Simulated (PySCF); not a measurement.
# Ionisation energy of At by level of theory

At [Xe] 4f14 5d10 6s2 6p5 (2P) → At⁺ [Xe] 4f14 5d10 6s2 6p4 (3P), as a difference of total energies. All numbers are calculated (PySCF 2.14, scalar relativity by spin-free X2C-1e, in aug-cc-pwCVTZ-DK3 with one added diffuse shell each of s, d, f type (12s10p9d6f1g, 138 functions)). Correlated levels: valence: [Xe] 4f14 5d10 frozen; valence and next inner shell: [Kr] 4d10 4f14 frozen. The calculations carry no spin-orbit coupling.

| method | ionisation energy (eV) |
| --- | --- |
| UHF | 8.980 |
| LDA | 10.272 |
| PBE | 9.956 |
| PBE0 | 9.968 |
| r2SCAN | 9.927 |
| MP2 (valence) | 9.709 |
| SCS-MP2 (valence) | 9.717 |
| MP2 (valence and next inner shell) | 9.895 |
| SCS-MP2 (valence and next inner shell) | 9.838 |

How much does correlation contribute at MP2 (valence and next inner shell)?

9.895 − (8.980) = 0.915 eV, measured against UHF.

Spin-orbit coupling is strong in these open shells (close to jj coupling). The scalar numbers leave it out and a first-order estimate fails, so it can dominate the gap to the real levels.

For comparison: 9.318 eV (measured; NIST Atomic Spectra Database, ionization energies).
